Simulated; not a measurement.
A set of 12 reactions (redistribution), with CCSD(T)/CBS values in kJ/mol:

```csv
reaction,ΔE
`[CH3][SnH2][SiH2]N` + `CB(Cl)CF` → `C[SiH2][SnH2][CH3]` + `NB(Cl)CF`,-70.2
`C=[CH][SnH2][Br]` + `[CH3][GeH2][F]` → `[Br][SnH3]` + `C=C[CH2][GeH2][F]`,28.6
`CO[Si](C)(F)[GeH3]` + `[F][GeH]([F])[F]` → `CO[SiH](C)F` + `[F][Ge]([F])([F])[GeH3]`,-31.3
`C[NH][Al]([F])[Br]` + `[CH3][Sn]([F])([F])[Cl]` → `C[NH][Al]([F])[Cl]` + `[CH3][Sn]([F])([F])[Br]`,-14.8
`[OH][In]([F])[CH2]F` + `O[SiH](F)[SiH3]` → `F[CH2][InH][F]` + `O[SiH2][SiH](O)F`,-50.5
`[CH3][Ge]([SiH3])([Cl])[Cl]` + `[NH2][Ge][OH]` → `[CH3][GeH]([Cl])[Cl]` + `[NH2][Ge][O][SiH3]`,-84.0
`B[NH][Al]([CH3])[CH3]` + `[SiH3]B[SiH2][SiH3]` → `[CH3][Al]([CH3])[BH][SiH3]` + `BN[SiH2][SiH3]`,71.4
`[CH3][GeH]([Cl])[CH]=O` + `NCBCl` → `[CH3][GeH]([NH2])[Cl]` + `O=CCBCl`,-115.9
`N[SiH](O)BO` + `CO[Si](C)(N)F` → `C[Si](N)(F)BO` + `CO[SiH](N)O`,-0.2
`N[SiH2][CH2][GeH2][NH2]` + `OCBCl` → `[NH2][GeH2][CH2]O` + `N[SiH2]CBCl`,1.3
`[OH][Sc]([F])[F]` + `C[O][Al]([OH])[Cl]` → `[F][Sc]([F])[Cl]` + `C[O][Al]([OH])[OH]`,-11.9
`FC[BH][SnH3]` + `NCBCl` → `NBCF` + `ClB[CH2][SnH3]`,-250.1
```

Gas-phase electronic energies from the program, PBE0-D4/def2-TZVP geometries. CCSD(T)/CBS adds triple-zeta CCSD(T) − MP2 to the extrapolated MP2 energy (def2 sets, frozen cores). Functionals use def2-TZVPP. B3LYP here is the variant with VWN-RPA as its local correlation; programs differ in this. def2 core potentials past Kr. For Br, Ge, In, Sc, Sn outer-core shells are correlated without core-valence functions, which leaves a few kJ/mol of doubt a bond. Scalar relativity is left out up to krypton. One conformer a species, not always the lowest.

Q: Give the mean, mean absolute and largest difference (level minus CCSD(T)/CBS, kJ/mol) for: r2SCAN-D4, ωB97M-V, B2PLYP, PBE, r2SCAN, PBE0, B3LYP, HF/def2-TZVPP, MP2/def2-TZVPP, CCSD(T)/def2-TZVPP, HF/def2-QZVPP, MP2/def2-QZVPP, HF/CBS(def2), MP2/CBS(def2). (An estimate is asked.)

A: the program gave:
| level | mean | mean absolute | largest |
| --- | --- | --- | --- |
| r2SCAN-D4 | -0.4 | 2.9 | -9.2 |
| ωB97M-V | -1.2 | 2.6 | -10.2 |
| B2PLYP | -2.0 | 2.1 | -5.6 |
| PBE | 2.1 | 5.8 | 20.3 |
| r2SCAN | -0.7 | 3.0 | -9.1 |
| PBE0 | 0.0 | 4.4 | 11.5 |
| B3LYP | -2.1 | 4.1 | -9.7 |
| HF/def2-TZVPP | -6.2 | 9.7 | -28.3 |
| MP2/def2-TZVPP | -1.7 | 2.9 | -10.8 |
| CCSD(T)/def2-TZVPP | -0.5 | 1.5 | -3.3 |
| HF/def2-QZVPP | -6.7 | 10.3 | -30.9 |
| MP2/def2-QZVPP | -1.6 | 2.7 | -11.0 |
| HF/CBS(def2) | -6.8 | 10.4 | -31.3 |
| MP2/CBS(def2) | -1.2 | 2.8 | -11.0 |

The largest T1 diagnostic in the set is 0.017, for `[OH][Sc]([F])[F]` (customary mark 0.02).

CCSD(T)/CBS is a level of theory with its own doubt, and the functionals carry their triple-zeta basis error, so these figures describe this set and don't rank the functionals.

Wall times of runs on species here (4 to 15 atoms): PBE0-D4/def2-TZVPP single point (47 runs), 1.1 to 13 s each on 2 to 4 threads, plus one NVIDIA H100 GPU for 6 of the runs; B97M-V/def2-TZVPP single point (32 runs), 2.4 to 21 s each on 2 to 4 threads, plus one NVIDIA H100 GPU for 2 of the runs; PBE0-D4/def2-TZVP relaxation (47 runs), 5.5 s to 7.6 min each on 2 to 4 threads, plus one NVIDIA H100 GPU for 7 of the runs; PBE0-D4/def2-TZVP vibrational analysis (31 runs), 29 s to 5 min each on 2 to 4 threads, plus one NVIDIA H100 GPU for 2 of the runs. They ran on various AMD EPYC, Arm Neoverse and Intel Xeon processors (where recorded). Some hosts and some GPUs were shared with other jobs. The program was a development build.
